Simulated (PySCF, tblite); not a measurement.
C₄H₉F₃Si₂.
SMILES with atom numbers: `[F:1][C:2]([F:3])([F:4])[SiH2:5][SiH2:6][CH:7]1[CH2:8][CH2:9]1` (hydrogens: H10, H11 on Si5; H12, H13 on Si6; H14 on C7; H15, H16 on C8; H17, H18 on C9)

Geometry (GFN2-xTB, Å), atoms numbered from 1 in this order:
```
atom  x, y, z in Å
F1     3.3120   -0.1145    1.9611
C2     3.2808    0.1960    0.6444
F3     3.2508    1.5473    0.5879
F4     4.4773   -0.1693    0.1482
Si5    1.7582   -0.6121   -0.2597
Si6   -0.0999    0.2237    0.8560
C7    -1.6347   -0.5083    0.0436
C8    -2.2379    0.1680   -1.1573
C9    -2.9561    0.1995    0.1489
H10    2.0138   -0.2301   -1.6522
H11    2.0820   -2.0381   -0.1491
H12   -0.1866    1.6893    0.7602
H13   -0.1053   -0.1277    2.2851
H14   -1.6973   -1.5910    0.0392
H15   -2.6358   -0.4470   -1.9508
H16   -1.7864    1.0830   -1.5106
H17   -3.8497   -0.3966    0.2596
H18   -2.9940    1.1342    0.6871
```

Theory: PBE0/pcSseg-1 in PySCF (dipole) on a GFN2-xTB geometry, gas phase.

Masses are those of the commonest isotopes; rigid-rotor values at the optimised geometry. The values belong to one conformer with, in the numbering `[F:1][C:2]([F:3])([F:4])[SiH2:5][SiH2:6][CH:7]1[CH2:8][CH2:9]1`, C2–Si5–Si6–C7 180°, Si5–Si6–C7–C8 -86°.

Question: Give the principal moments of inertia and the rotational constants in MHz.

Answer: Ia = 169.51, Ib = 1089.93, Ic = 1126.44 u·Å²; 505379 MHz·u·Å²/I gives A = 2981, B = 463.7, C = 448.7 MHz.

Question: What kind of rotor is it?

Answer: A near-prolate asymmetric top: κ = (2 × 463.7 − 2981 − 448.7)/(2981 − 448.7) = -0.99.

Question: Is it planar, by Δ = Ic − Ia − Ib?

Answer: Not planar: Δ = Ic − Ia − Ib = -133.00 u·Å². For a rigid frame Δ = −2 Σ m c², so Σ m c² = 66.50 u·Å² lies off the ab plane: 11.53 from hydrogen and 54.97 from heavier atoms. The atom farthest from that plane is 1.67 Å away.

Question: Give the other two planar moments, Paa and Pbb, and the rms extents of the mass along the axes.

Answer: Paa = Σ m a² = (Ib + Ic − Ia)/2 = 1023.43 and Pbb = Σ m b² = (Ia + Ic − Ib)/2 = 103.01 u·Å². With the mass M = 170.02 u, the rms extents √(P/M) along a, b and c are 2.45, 0.78, 0.63 Å.

Question: Where do the levels up to J = 2 lie, in MHz?

Answer: Above 0(0,0):
J = 1: 1(0,1) 912, 1(1,1) 3430, 1(1,0) 3445
J = 2: 2(0,2) 2737, 2(1,2) 5240, 2(1,1) 5285, 2(2,1) 12838, 2(2,0) 12838
Those of J = 1 are B + C, A + C and A + B.

Question: Which lines would a microwave search look for?

Answer: The dipole components are |μa| = 3.52 D, |μb| = 1.05 D, |μc| = 0.50 D. Intensities carry the squares of the components, which stand as 1.00 : 0.09 : 0.02 (a : b : c). Some lines, for components of 0.1 D or more:

```json
{"type": "a", "branch": "R", "J(Ka,Kc)": "1(0,1) ← 0(0,0)", "MHz": "912", "lower level (cm⁻¹)": "0.000"}
{"type": "a", "branch": "R", "J(Ka,Kc)": "2(1,2) ← 1(1,1)", "MHz": "1810", "lower level (cm⁻¹)": "0.114"}
{"type": "a", "branch": "R", "J(Ka,Kc)": "2(0,2) ← 1(0,1)", "MHz": "1825", "lower level (cm⁻¹)": "0.030"}
{"type": "a", "branch": "R", "J(Ka,Kc)": "2(1,1) ← 1(1,0)", "MHz": "1840", "lower level (cm⁻¹)": "0.115"}
{"type": "c", "branch": "Q", "J(Ka,Kc)": "2(1,2) ← 2(0,2)", "MHz": "2503", "lower level (cm⁻¹)": "0.091"}
{"type": "c", "branch": "Q", "J(Ka,Kc)": "1(1,1) ← 1(0,1)", "MHz": "2518", "lower level (cm⁻¹)": "0.030"}
{"type": "b", "branch": "Q", "J(Ka,Kc)": "1(1,0) ← 1(0,1)", "MHz": "2533", "lower level (cm⁻¹)": "0.030"}
{"type": "b", "branch": "Q", "J(Ka,Kc)": "2(1,1) ← 2(0,2)", "MHz": "2548", "lower level (cm⁻¹)": "0.091"}
{"type": "b", "branch": "R", "J(Ka,Kc)": "1(1,1) ← 0(0,0)", "MHz": "3430", "lower level (cm⁻¹)": "0.000"}
{"type": "c", "branch": "R", "J(Ka,Kc)": "1(1,0) ← 0(0,0)", "MHz": "3445", "lower level (cm⁻¹)": "0.000"}
{"type": "b", "branch": "R", "J(Ka,Kc)": "2(1,2) ← 1(0,1)", "MHz": "4327", "lower level (cm⁻¹)": "0.030"}
{"type": "c", "branch": "R", "J(Ka,Kc)": "2(1,1) ← 1(0,1)", "MHz": "4372", "lower level (cm⁻¹)": "0.030"}
{"type": "c", "branch": "Q", "J(Ka,Kc)": "2(2,1) ← 2(1,1)", "MHz": "7553", "lower level (cm⁻¹)": "0.176"}
{"type": "b", "branch": "Q", "J(Ka,Kc)": "2(2,0) ← 2(1,1)", "MHz": "7553", "lower level (cm⁻¹)": "0.176"}
{"type": "b", "branch": "Q", "J(Ka,Kc)": "2(2,1) ← 2(1,2)", "MHz": "7598", "lower level (cm⁻¹)": "0.175"}
{"type": "b", "branch": "R", "J(Ka,Kc)": "2(2,1) ← 1(1,0)", "MHz": "9393", "lower level (cm⁻¹)": "0.115"}
{"type": "c", "branch": "R", "J(Ka,Kc)": "2(2,0) ← 1(1,0)", "MHz": "9393", "lower level (cm⁻¹)": "0.115"}
{"type": "c", "branch": "R", "J(Ka,Kc)": "2(2,1) ← 1(1,1)", "MHz": "9408", "lower level (cm⁻¹)": "0.114"}
{"type": "b", "branch": "R", "J(Ka,Kc)": "2(2,0) ← 1(1,1)", "MHz": "9408", "lower level (cm⁻¹)": "0.114"}
```

Question: Estimate the classical rotational partition function at 25 K, 100 K and 298.15 K.

Answer: Point group C1, symmetry number σ = 1; q = (√π/σ)·√((kT/h)³/(ABC)), k/h = 20836.6 MHz/K: 26800 at 25 K, 214000 at 100 K, 1100000 at 298.15 K.

Its lowest GFN2-xTB frequency is 15 cm⁻¹, too small to tell a flat minimum from a shallow saddle. These are rigid-rotor constants of the computed structure; measured ground-state constants (B0) also hold zero-point vibration.

Wall time with 18 atoms in the input: PBE0/pcSseg-1 NMR shielding in PySCF, 2.5 min, on one thread of Intel Xeon at 2.5 GHz. The hosts were shared with other jobs.
